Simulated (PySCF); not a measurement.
Numbering as in the mapped SMILES `[SiH3:1][c:2]1[cH:3][cH:4][cH:5][cH:6][n:7]1`. Hydrogens are named by the atom that carries them.

GIAO PBE0/pcSseg-1 shifts (PySCF, gas phase, non-relativistic, equivalent atoms averaged), each against references optimised in the same way as the molecule (TMS, NH3).

On the GFN2-xTB geometry: Si1 -74.5, C2 167.2, C6 155.4, C4 140.0, C3 136.8, C5 127.6, N7 384.2, H(C6) 9.12, H(C3) 7.85, H(C4) 7.84, H(C5) 7.34, H(Si1) 4.52 ppm.

Task: What changes on the PBE0-D3(BJ)/def2-SVP geometry?

Result: 
```json
{"atoms": "Si1", "δ (ppm)": "-69.8", "change": "+4.7"}
{"atoms": "C2", "δ (ppm)": "166.2", "change": "-1.0"}
{"atoms": "C6", "δ (ppm)": "155.9", "change": "+0.5"}
{"atoms": "C4", "δ (ppm)": "139.7", "change": "-0.3"}
{"atoms": "C3", "δ (ppm)": "137.0", "change": "+0.2"}
{"atoms": "C5", "δ (ppm)": "127.8", "change": "+0.2"}
{"atoms": "N7", "δ (ppm)": "386.7", "change": "+2.5"}
{"atoms": "H(C6)", "δ (ppm)": "8.92", "change": "-0.20"}
{"atoms": "H(C3)", "δ (ppm)": "7.69", "change": "-0.16"}
{"atoms": "H(C4)", "δ (ppm)": "7.61", "change": "-0.23"}
{"atoms": "H(C5)", "δ (ppm)": "7.14", "change": "-0.20"}
{"atoms": "H(Si1)", "δ (ppm)": "4.52", "change": "+0.00"}
```

Bonds between heavy atoms that differ most (equivalent bonds averaged): N7–C2 1.331 → 1.343 Å, C5–C6 1.388 → 1.397 Å, C3–C4 1.385 → 1.394 Å, C6–N7 1.319 → 1.328 Å, C2–C3 1.392 → 1.400 Å. Mean change of bonds to hydrogen: Si–H +0.030 Å, C–H +0.013 Å.

Time and hardware: of two timed runs behind this (PBE0/pcSseg-1 NMR shielding; inputs of 14 atoms), the shorter needed 16 s of wall time and the longer 24 s, on one thread (processor not recorded).
